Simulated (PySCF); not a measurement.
H₂Al₂F₄, singlet, at a GFN2-xTB geometry (such geometries of metal compounds can be far from the true shape). Base run: M06L/6-31G in PySCF.

Geometry (Å):
```xyz
8

Al     1.2690     0.0039     0.0022
Al    -1.2690    -0.0039    -0.0022
H     -0.0037     1.2133     0.0041
F      2.0279     0.0013     1.4463
F      2.0328     0.0111    -1.4394
H      0.0037    -1.2133    -0.0041
F     -2.0328    -0.0111     1.4394
F     -2.0279    -0.0013    -1.4463
```
Charge 0, spin multiplicity 1.
All else is at PySCF's defaults.
Base energy -885.49673 Eh.

The base run was repeated with changes; each row names its change, and settings that it needs were set with it.

| change | ΔE vs base (mEh) | grid points | electrons on the grid |
|---|---|---|---|
| base | 0.000 | 115024 | 64.00001 |
| grids.atom_grid = (99, 590) | -0.009 | 253584 | 64.00001 |
| grids.radi_method = mura_knowles | 0.002 | 107944 | 64.00001 |
| grids.atom_grid = (30, 110) | 15.459 | 19632 | 64.00515 |
| small_rho_cutoff = 0 | 0.000 | 115024 | 64.00001 |
| grids.atom_grid = (50, 194) | 1.725 | 52472 | 64.00038 |
| grids.level = 7 | -0.051 | 628352 | 64.00000 |
| grids.level = 2 | 0.280 | 80944 | 63.99978 |
| grids.prune = off | -0.001 | 190240 | 64.00001 |
| grids.level = 0 | -118.7 | 8832 | 63.99232 |
| grids.prune = dft.gen_grid.treutler_prune | 0.015 | 103000 | 64.00000 |
